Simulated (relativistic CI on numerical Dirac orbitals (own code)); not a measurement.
# Radial parameters of Fm LXXXIV

Computed by Dirac-Coulomb-Breit CI, separate exchange-only KLI orbitals for each configuration, QED by a radiative potential, unscaled Slater integrals (own radial code, finite nucleus).

Slater integrals F^k, G^k are unscaled and averaged over j, outside the closed core [Ne]; ζ comes from projecting the Hamiltonian with its Breit term on Σ l·s of the shell.

- 3s²3p⁵: ζ(3p) = 8.4748e+06 cm⁻¹; <r>(3p) = 0.1249, <r^2>(3p) = 0.01824 (bohr units).
- 3s²3p⁴3d: F^2(3p,3p) = 761610, ζ(3p) = 8.4738e+06, F^2(3p,3d) = 777650, G^1(3p,3d) = 814880, G^3(3p,3d) = 545890, ζ(3d) = 1.0221e+06 cm⁻¹; <r>(3p) = 0.1249, <r^2>(3p) = 0.01825, <r>(3d) = 0.1136, <r^2>(3d) = 0.0149 (bohr units).
- 3s3p⁵3d: G^1(3s,3p) = 992010, ζ(3p) = 8.4752e+06, G^2(3s,3d) = 670830, F^2(3p,3d) = 777500, G^1(3p,3d) = 814770, G^3(3p,3d) = 545800, ζ(3d) = 1.0257e+06 cm⁻¹; <r>(3s) = 0.1225, <r^2>(3s) = 0.0173, <r>(3p) = 0.1249, <r^2>(3p) = 0.01826, <r>(3d) = 0.1136, <r^2>(3d) = 0.01491 (bohr units).

Averages of the first 10 configurations, taken without configuration mixing, which lowers the lowest level and can move excited configurations by several eV; other configurations of the list can lie among them:

| Configuration | Parity | States | Average energy above the lowest level (eV) |
| --- | --- | --- | --- |
| 3s²3p⁵ | odd | 6 | 527.1 |
| 3s²3p⁴3d | even | 150 | 1611.0 |
| 3s3p⁶ | even | 2 | 1931.2 |
| 3s3p⁵3d | odd | 120 | 2999.9 |
| 3s3p⁴3d² | even | 1350 | 4081.4 |
| 3p⁶3d | even | 10 | 4423.6 |
| 3s²3p³3d4p | even | 1200 | 7393.0 |
| 3s²3p⁴4s | even | 30 | 5761.4 |
| 3s3p⁴3d4s | even | 600 | 8223.7 |
| 3s²3p⁴4p | odd | 90 | 6310.2 |

Cost: the run behind this needed 0.87 s (wall time) on one thread of Intel Xeon 6975P-C (Granite Rapids). The host was shared with other jobs.
